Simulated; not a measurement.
Input:

Input:
```yaml
crystal:
  periodic: [false, false, false]
  atoms:
    - {symbol: Si, position_ang: [1.42896254, -0.86741872, 0.25771788]}
    - {symbol: Si, position_ang: [-0.62448786, 0.16629532, 0.04881150]}
    - {symbol: H, position_ang: [2.31547339, 0.15071385, -0.38944785]}
    - {symbol: H, position_ang: [-1.46222108, 1.33860883, -0.30082780]}
    - {symbol: H, position_ang: [-1.67289073, -0.78857525, 0.44183292]}
basis:
  gaussian:
    orbitals: def2-TZVP
hamiltonian:
  xc: b3lyp
  dispersion: d3bj
total_charge: 1
relax: {f_tol: 0.002, max_steps: 150}
```

Task: Which total energy does the run end on?

Result: -580.47482 Eh (B3LYP-D3(BJ)/def2-TZVP). The basis has 92 functions. The run takes around 30 core-seconds (rough).
